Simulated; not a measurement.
Reactions of `[CH3][Al]([F])[CH2]O`.

Computed with an electronic-structure code on PBE0-D4/def2-TZVP structures; ΔE is electronic, products minus reactants. CCSD(T)/CBS is the MP2 limit (def2-TZVPP, def2-QZVPP) plus CCSD(T) − MP2 in def2-TZVPP, frozen cores. This one scheme is used for every species. Functionals use def2-TZVPP. B3LYP here is the variant with VWN-RPA as its local correlation; programs differ in this. No spin–orbit coupling; open shells (•) take unrestricted orbitals. Elements past krypton have def2 core potentials. For I outer-core shells are correlated without core-valence functions, which leaves a few kJ/mol of doubt a bond. One conformer a species, not always the lowest.

```tsv
reaction	HF/CBS(def2) (eV)	B3LYP-D4 (eV)	r2SCAN-D4 (eV)	B2PLYP (eV)
`[CH3][Al]([F])[CH2]O` → `[CH2][Al]([CH3])[F]`• + `[OH]`•	1.88	3.57	3.49	3.60
`[CH3][Al]([F])[CH2]O` + `BC` → `C[BH][Al]([CH3])[F]` + CH₃OH	0.06	0.12	0.11	0.12
`[CH3][Al]([F])[CH2]O` + CH₃SH → `C[S][Al]([CH3])[F]` + CH₃OH	-1.43	-1.34	-1.39	-1.35
`[CH3][Al]([F])[CH2]O` + HI → `[CH3][Al]([I])[CH2]O` + H–F	0.37	0.36	0.31	0.37
`[CH3][Al]([F])[CH2]O` + H–F → `[CH3][Al]([F])[CH2]F` + H₂O	-0.20	-0.12	-0.11	-0.11
```

Give the CCSD(T)/CBS values in the same order. (Estimate.)

The calculation gave: 3.74, 0.08, -1.40, 0.23, -0.07 eV.

Largest T1 diagnostic: 0.012, for `[CH3][Al]([F])[CH2]F`.

Wall-clock times of runs on species here (2 to 12 atoms): PBE0-D4/def2-TZVPP single point (13 runs), 0.15 to 4.5 s each; PBE0-D4/def2-TZVP vibrational analysis (10 runs), 0.8 s to 2.5 min each. They ran on 2 to 4 threads of various AMD EPYC, Arm Neoverse and Intel Xeon processors (where recorded). Some hosts were shared, so the times are rough. The program was a development build.
